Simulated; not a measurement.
`[CH3][Al]([F])[F]` + CH₃OH → `C[O][Al]([CH3])[F]` + H–F at 400 K and 1 bar (ligand exchange at the Al–F bond).

Computed with an electronic-structure code on PBE0-D4/def2-TZVP structures; ΔE is electronic, products minus reactants. CBS: MP2 limit from def2 TZ/QZ plus the TZ coupled-cluster correction, frozen cores. This one scheme is used for every species. Each species was taken in one conformer, which may not be the lowest.

```csv
species,CCSD(T)/CBS energy (Eh),H − E (kJ/mol),S (J/(mol·K))
`[CH3][Al]([F])[F]`,-481.63134,133.7,354.8
CH₃OH,-115.61712,151.2,252.6
`C[O][Al]([CH3])[F]`,-496.83409,247.2,411.0
H–F,-100.39570,36.5,182.2
```

H − E and S are ideal-gas, rigid-rotor, harmonic terms from PBE0-D4/def2-TZVP, for one conformer and one mirror image of each species. 1 Eh = 2625.50 kJ/mol, R = 8.31446 J/(mol·K).

Task: By hand: ΔE, ΔH, ΔS and ΔG.

Result: ΔE = (-496.83409) + (-100.39570) − (-481.63134) − (-115.61712) = 0.01867 Eh = 49.0 kJ/mol. Δ(H − E) = 247.2 + 36.5 − 133.7 − 151.2 = -1.2, so ΔH = 47.8 kJ/mol. ΔS = 411.0 + 182.2 − 354.8 − 252.6 = -14.2 J/(mol·K). ΔG = 47.8 − 400 × (-14.2)/1000 = 53.5 kJ/mol.

Task: By hand: the equilibrium constant, and the temperature at which ΔG would vanish if ΔH and ΔS stayed fixed.

Result: log₁₀ K = −ΔG/(RT ln 10) = -7.0. ΔH and −TΔS have one sign here, so there is no such temperature.

The number of gas molecules stays the same, so ΔS is small and ΔH decides. A doubt of 5 kJ/mol in ΔE shifts log₁₀ K by 0.7 here. Other conformers and mirror images would add mixing entropy, several J/(mol·K) or more a flexible species. Modes under 60 cm⁻¹, often nearly free rotors, make the harmonic entropy too high. These are equilibria of isolated gas molecules and say nothing of rates. Largest T1 diagnostic: 0.012 (customary marks: 0.02 for closed shells, 0.045 for open ones).

Wall-clock times of runs on species here (2 to 11 atoms): PBE0-D4/def2-TZVP relaxation (4 runs), 0.76 to 46 s each; PBE0-D4/def2-TZVP vibrational analysis (4 runs), 1.2 s to 1.7 min each. They ran on 2 to 4 threads of Arm Neoverse V2 (where recorded). Some hosts were shared with other jobs. The program was a development build.
